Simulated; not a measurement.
Reaction (substitution at a C–O bond): `CO[SiH](C)S` + `CC(C)S` → `CSC(C)C` + `C[SiH](O)S`

Isolated molecules relaxed with PBE0-D4/def2-TZVP; ΔE leaves out vibrations. CCSD(T)/CBS is the MP2 limit (def2-TZVPP, def2-QZVPP) plus CCSD(T) − MP2 in def2-TZVPP, frozen cores. Functionals use def2-TZVPP. One conformer a species, not always the lowest.

Is it downhill or uphill in electronic energy at CCSD(T)/CBS, and by how much? (An estimate is asked.)

The calculation gave: Downhill: ΔE = -49.7 kJ/mol.

What do these levels give: PBE-D4, r2SCAN-D4, PBE0-D4, ωB97X-V, MP2/def2-QZVPP, CCSD/CBS(def2)? (Estimate.)

Computed: PBE-D4 -48.9, r2SCAN-D4 -48.1, PBE0-D4 -48.8, ωB97X-V -44.4, MP2/def2-QZVPP -55.2, CCSD/CBS(def2) -47.8 kJ/mol.

Largest T1 diagnostic among the species: 0.011.

In def2-TZVPP, CCSD(T) changes the Hartree–Fock value by −12.0 kJ/mol (the triples alone add −1.9 kJ/mol) and MP2 changes it by −19.2 kJ/mol.

Wall times of runs on species here: PBE0-D4/def2-TZVP vibrational analysis (3 runs), 93 s to 4.4 min each. They ran on 2 to 4 threads of Arm Neoverse V1 or Arm Neoverse V2 (where recorded). Some shared hosts; development build.
